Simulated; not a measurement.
Start from `C[O][Ga]([NH2])[F]` and change one element to get `C[O][Ga]([NH2])[Cl]`.

PBE0-D4/def2-TZVP geometries, multiplicity 1. Each molecule was computed in one conformer, which needn't be the lowest.

Scalar relativity is left out up to krypton.

| property | `C[O][Ga]([NH2])[F]` |
| --- | --- |
| size of the dipole moment (PBE/def2-TZVPP) / D | 1.68 |
| LUMO energy (PBE0/def2-TZVPP) / eV | -0.66 |
| LUMO energy (PBE/def2-TZVPP) / eV | -1.62 |
| HOMO energy (ωB97M-V/def2-TZVPP) / eV | -10.12 |
| size of the dipole moment (B3LYP/def2-TZVPP) / D | 1.67 |
| LUMO energy (B3LYP/def2-TZVPP) / eV | -1.03 |

Problem. What does the change do to each property? (An estimate is asked.)

Solution. The program gave:
```tsv
property	`C[O][Ga]([NH2])[Cl]`	shift
size of the dipole moment (PBE/def2-TZVPP) / D	1.46	-0.22
LUMO energy (PBE0/def2-TZVPP) / eV	-0.62	0.04
LUMO energy (PBE/def2-TZVPP) / eV	-1.56	0.06
HOMO energy (ωB97M-V/def2-TZVPP) / eV	-10.05	0.07
size of the dipole moment (B3LYP/def2-TZVPP) / D	1.39	-0.28
LUMO energy (B3LYP/def2-TZVPP) / eV	-0.96	0.07
```

Dipoles are sizes alone; their direction can turn.

B3LYP here is the variant with VWN-RPA as its local correlation; programs differ in this.

Positive LUMOs are unbound, so they and the gaps depend on the basis.

Wall times of runs on species here (10 atoms): PBE0-D4/def2-TZVPP single point (2 runs), 4 to 7.5 s each on 2 threads; wB97M-V/def2-TZVPP single point (2 runs), 14 to 22 s each on 2 threads; PBE0-D4/def2-TZVP relaxation (2 runs), 27 to 33 s each on one NVIDIA H100 GPU, with 2 threads. The processor was AMD EPYC 7R13. The hosts and some GPUs were shared with other jobs. The program was a development build.
